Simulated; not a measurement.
**Molecular dynamics of AlCl2FH**

The input (input.yaml):

```yaml
crystal:
  periodic: [false, false, false]
  atoms:
    - { symbol: Al, position_ang: [-0.346703, 0.0, -0.189529] }
    - { symbol: F, position_ang: [-0.109215, -1.0e-06, 2.366338] }
    - { symbol: H, position_ang: [1.190354, 0.0, -0.575599] }
    - { symbol: Cl, position_ang: [-1.721007, 0.0, -1.813625] }
    - { symbol: Cl, position_ang: [0.406372, 1.0e-06, 3.997415] }
magnetization:
  spin_polarized: true
  initial_magnetization: 1
basis:
  gaussian: { orbitals: def2-SVP }
hamiltonian:
  xc: hf
md:
  timestep: 0.5
  n_steps: 200
  ensemble: nve
  temperature: 300.0
  initial_velocities: maxwell_boltzmann
  seed: 3587
```

Command:

```bash
$ dft run input.yaml --threads 1 --pin off --max-ram 2048MiB --backend cpu --events-out ev --progress --plain --runs-dir out
```

It starts at the highest image of a converged band. Of that band: A structure lower than the last end lies on the path between it and the top, so the climb from that side starts below the end, which may itself be a saddle point or a shallow side well. Neighbouring images differ by up to 2.3 eV, so the band resolves the path poorly. A vibrational analysis at the climbing image gives 2 clearly imaginary modes (701i, 109i cm⁻¹): a point of higher order. A lower path may pass nearby, or the ends, which weren't checked, may share the extra mode.

Output, in part (one step line in 4, the closing report, with atoms numbered from 0):

```
md step     0: t =     0.00 fs  T =   300.0 K  F+E_penalty+E_count = -34297.46310552 eV  E_kin = 0.116334 eV  conserved = -34297.34677152 eV  (96 SCF iters)
md step     4: t =     2.00 fs  T =   297.4 K  F+E_penalty+E_count = -34297.46208058 eV  E_kin = 0.115311 eV  conserved = -34297.34676994 eV  (66 SCF iters)
md step     8: t =     4.00 fs  T =   291.4 K  F+E_penalty+E_count = -34297.45975818 eV  E_kin = 0.112993 eV  conserved = -34297.34676558 eV  (63 SCF iters)
md step    12: t =     6.00 fs  T =   284.9 K  F+E_penalty+E_count = -34297.45723689 eV  E_kin = 0.110478 eV  conserved = -34297.34675933 eV  (62 SCF iters)
md step    16: t =     8.00 fs  T =   282.0 K  F+E_penalty+E_count = -34297.45612046 eV  E_kin = 0.109370 eV  conserved = -34297.34675043 eV  (65 SCF iters)
md step    20: t =    10.00 fs  T =   288.8 K  F+E_penalty+E_count = -34297.45873689 eV  E_kin = 0.112002 eV  conserved = -34297.34673533 eV  (64 SCF iters)
md step    24: t =    12.00 fs  T =   315.4 K  F+E_penalty+E_count = -34297.46902786 eV  E_kin = 0.122320 eV  conserved = -34297.34670757 eV  (67 SCF iters)
md step    28: t =    14.00 fs  T =   380.7 K  F+E_penalty+E_count = -34297.49427574 eV  E_kin = 0.147622 eV  conserved = -34297.34665347 eV  (236 SCF iters)
md step    32: t =    16.00 fs  T =   521.6 K  F+E_penalty+E_count = -34297.54880469 eV  E_kin = 0.202267 eV  conserved = -34297.34653743 eV  (71 SCF iters)
md step    36: t =    18.00 fs  T =   818.1 K  F+E_penalty+E_count = -34297.66351896 eV  E_kin = 0.317262 eV  conserved = -34297.34625726 eV  (71 SCF iters)
md step    40: t =    20.00 fs  T =  1459.9 K  F+E_penalty+E_count = -34297.91190465 eV  E_kin = 0.566121 eV  conserved = -34297.34578332 eV  (74 SCF iters)
md step    44: t =    22.00 fs  T =  2687.4 K  F+E_penalty+E_count = -34298.38843818 eV  E_kin = 1.042133 eV  conserved = -34297.34630529 eV  (67 SCF iters)
md step    48: t =    24.00 fs  T =  4373.4 K  F+E_penalty+E_count = -34299.04261770 eV  E_kin = 1.695906 eV  conserved = -34297.34671122 eV  (70 SCF iters)
md step    52: t =    26.00 fs  T =  6301.7 K  F+E_penalty+E_count = -34299.79053926 eV  E_kin = 2.443667 eV  conserved = -34297.34687218 eV  (70 SCF iters)
md step    56: t =    28.00 fs  T =  8353.4 K  F+E_penalty+E_count = -34300.58628359 eV  E_kin = 3.239267 eV  conserved = -34297.34701675 eV  (65 SCF iters)
md step    60: t =    30.00 fs  T = 10413.7 K  F+E_penalty+E_count = -34301.38570078 eV  E_kin = 4.038238 eV  conserved = -34297.34746313 eV  (65 SCF iters)
md step    64: t =    32.00 fs  T = 12203.6 K  F+E_penalty+E_count = -34302.08099255 eV  E_kin = 4.732320 eV  conserved = -34297.34867285 eV  (65 SCF iters)
md step    68: t =    34.00 fs  T = 13046.1 K  F+E_penalty+E_count = -34302.41021069 eV  E_kin = 5.059033 eV  conserved = -34297.35117754 eV  (63 SCF iters)
md step    72: t =    36.00 fs  T = 11759.8 K  F+E_penalty+E_count = -34301.91356592 eV  E_kin = 4.560208 eV  conserved = -34297.35335748 eV  (91 SCF iters)
md step    76: t =    38.00 fs  T =  8018.2 K  F+E_penalty+E_count = -34300.45737635 eV  E_kin = 3.109287 eV  conserved = -34297.34808972 eV  (49 SCF iters)
md step    80: t =    40.00 fs  T =  5665.6 K  F+E_penalty+E_count = -34299.53739502 eV  E_kin = 2.197023 eV  conserved = -34297.34037154 eV  (50 SCF iters)
md step    84: t =    42.00 fs  T =  8503.1 K  F+E_penalty+E_count = -34300.64594912 eV  E_kin = 3.297345 eV  conserved = -34297.34860455 eV  (50 SCF iters)
md step    88: t =    44.00 fs  T = 12432.7 K  F+E_penalty+E_count = -34302.17467470 eV  E_kin = 4.821165 eV  conserved = -34297.35350990 eV  (91 SCF iters)
md step    92: t =    46.00 fs  T = 13741.6 K  F+E_penalty+E_count = -34302.68009885 eV  E_kin = 5.328736 eV  conserved = -34297.35136263 eV  (95 SCF iters)
md step    96: t =    48.00 fs  T = 12815.2 K  F+E_penalty+E_count = -34302.31822449 eV  E_kin = 4.969469 eV  conserved = -34297.34875562 eV  (207 SCF iters)
md step   100: t =    50.00 fs  T = 10927.0 K  F+E_penalty+E_count = -34301.58445709 eV  E_kin = 4.237269 eV  conserved = -34297.34718802 eV  (67 SCF iters)
md step   104: t =    52.00 fs  T =  8945.5 K  F+E_penalty+E_count = -34300.81547354 eV  E_kin = 3.468882 eV  conserved = -34297.34659156 eV  (62 SCF iters)
md step   108: t =    54.00 fs  T =  7248.4 K  F+E_penalty+E_count = -34300.15733563 eV  E_kin = 2.810800 eV  conserved = -34297.34653590 eV  (73 SCF iters)
md step   112: t =    56.00 fs  T =  5869.2 K  F+E_penalty+E_count = -34299.62259048 eV  E_kin = 2.275967 eV  conserved = -34297.34662325 eV  (73 SCF iters)
md step   116: t =    58.00 fs  T =  4762.7 K  F+E_penalty+E_count = -34299.19340758 eV  E_kin = 1.846867 eV  conserved = -34297.34654095 eV  (76 SCF iters)
md step   120: t =    60.00 fs  T =  3955.4 K  F+E_penalty+E_count = -34298.88048238 eV  E_kin = 1.533825 eV  conserved = -34297.34665755 eV  (92 SCF iters)
md step   124: t =    62.00 fs  T =  3372.4 K  F+E_penalty+E_count = -34298.65468761 eV  E_kin = 1.307767 eV  conserved = -34297.34692017 eV  (98 SCF iters)
md step   128: t =    64.00 fs  T =  2867.9 K  F+E_penalty+E_count = -34298.45902169 eV  E_kin = 1.112118 eV  conserved = -34297.34690334 eV  (103 SCF iters)
md step   132: t =    66.00 fs  T =  2451.3 K  F+E_penalty+E_count = -34298.29730357 eV  E_kin = 0.950555 eV  conserved = -34297.34674860 eV  (103 SCF iters)
md step   136: t =    68.00 fs  T =  2205.9 K  F+E_penalty+E_count = -34298.20213824 eV  E_kin = 0.855391 eV  conserved = -34297.34674770 eV  (106 SCF iters)
md step   140: t =    70.00 fs  T =  2133.6 K  F+E_penalty+E_count = -34298.17423234 eV  E_kin = 0.827380 eV  conserved = -34297.34685216 eV  (106 SCF iters)
md step   144: t =    72.00 fs  T =  2183.9 K  F+E_penalty+E_count = -34298.19363479 eV  E_kin = 0.846857 eV  conserved = -34297.34677730 eV  (163 SCF iters)
md step   148: t =    74.00 fs  T =  2409.1 K  F+E_penalty+E_count = -34298.28074214 eV  E_kin = 0.934203 eV  conserved = -34297.34653921 eV  (171 SCF iters)
md step   152: t =    76.00 fs  T =  2937.1 K  F+E_penalty+E_count = -34298.48553485 eV  E_kin = 1.138952 eV  conserved = -34297.34658304 eV  (170 SCF iters)
md step   156: t =    78.00 fs  T =  3756.0 K  F+E_penalty+E_count = -34298.80317498 eV  E_kin = 1.456492 eV  conserved = -34297.34668342 eV  (174 SCF iters)
md step   160: t =    80.00 fs  T =  4817.3 K  F+E_penalty+E_count = -34299.21463068 eV  E_kin = 1.868062 eV  conserved = -34297.34656915 eV  (194 SCF iters)
md step   164: t =    82.00 fs  T =  6181.0 K  F+E_penalty+E_count = -34299.74340520 eV  E_kin = 2.396859 eV  conserved = -34297.34654657 eV  (194 SCF iters)
md step   168: t =    84.00 fs  T =  7860.1 K  F+E_penalty+E_count = -34300.39493134 eV  E_kin = 3.047975 eV  conserved = -34297.34695636 eV  (175 SCF iters)
md step   172: t =    86.00 fs  T =  9619.1 K  F+E_penalty+E_count = -34301.07808941 eV  E_kin = 3.730077 eV  conserved = -34297.34801213 eV  (187 SCF iters)
md step   176: t =    88.00 fs  T = 10848.6 K  F+E_penalty+E_count = -34301.55694971 eV  E_kin = 4.206865 eV  conserved = -34297.35008474 eV  (177 SCF iters)
md step   180: t =    90.00 fs  T = 10482.8 K  F+E_penalty+E_count = -34301.41800845 eV  E_kin = 4.065035 eV  conserved = -34297.35297363 eV  (173 SCF iters)
md step   184: t =    92.00 fs  T =  7486.3 K  F+E_penalty+E_count = -34300.25476132 eV  E_kin = 2.903050 eV  conserved = -34297.35171089 eV  (111 SCF iters)
md step   188: t =    94.00 fs  T =  3862.9 K  F+E_penalty+E_count = -34298.83950370 eV  E_kin = 1.497955 eV  conserved = -34297.34154828 eV  (113 SCF iters)
md step   192: t =    96.00 fs  T =  5092.4 K  F+E_penalty+E_count = -34299.31921640 eV  E_kin = 1.974730 eV  conserved = -34297.34448667 eV  (155 SCF iters)
md step   196: t =    98.00 fs  T =  9754.9 K  F+E_penalty+E_count = -34301.13623534 eV  E_kin = 3.782755 eV  conserved = -34297.35348011 eV  (161 SCF iters)
md step   200: t =   100.00 fs  T = 12446.5 K  F+E_penalty+E_count = -34302.17905371 eV  E_kin = 4.826505 eV  conserved = -34297.35254853 eV  (250 SCF iters)
Total energy: -34302.17905371 eV, -1260.5818293718 hartree
Atom 0 at    -0.118417     0.032408    -0.509139 Å, force     1.441423    -0.202284    -0.807403 eV/Å
Atom 1 at    -0.665062     0.764446     0.780132 Å, force    -0.455163     1.336629     2.930551 eV/Å
Atom 2 at     1.443377    -0.042167    -0.532202 Å, force    -0.179050    -0.422494    -0.535995 eV/Å
Atom 3 at    -1.838805    -0.166778    -1.565114 Å, force    -0.802173    -0.714791    -1.565378 eV/Å
Atom 4 at     0.641113    -0.266372     4.841011 Å, force    -0.005037     0.002941    -0.021776 eV/Å
Dipole moment:     0.388555    -0.274296    -0.231787 e Å
```

All steps were run. The conserved energy stayed within 1.5 meV per atom of its start (net change -1.2 meV per atom), so the integration is sound. The kinetic energy rose, since the run started high on the potential surface and went downhill. It ends in pieces (AlClFH + Cl), so much of that is their flight and rotation, not heat. A run of 0.1 ps of so small a system gives no equilibrium averages.

Between its relaxed ends the band would form F2–Cl5 and break Al1–F2. These pairs go: F2–Cl5 1.71 → 4.39 Å, Al1–F2 2.57 → 1.58 Å. In the last frame they stand as before the step (other bonds may differ from the relaxed reactants and products). These pairs come and go: their bonding changes 4 times, last at 80 of 100 fs, so the outcome isn't settled. It ends as AlClFH + Cl. Pairs count as bonded within 1.25 times the sum of covalent radii (0.12 Å more for H–H).

Last frame:

```xyz
5
Properties=species:S:1:pos:R:3
Al -0.118 0.032 -0.509
F -0.665 0.764 0.780
H 1.443 -0.042 -0.532
Cl -1.839 -0.167 -1.565
Cl 0.641 -0.266 4.841
```

The run took 8.4 min on 1 thread of Arm Neoverse V1, on a shared host, peak memory 0.19 GiB.
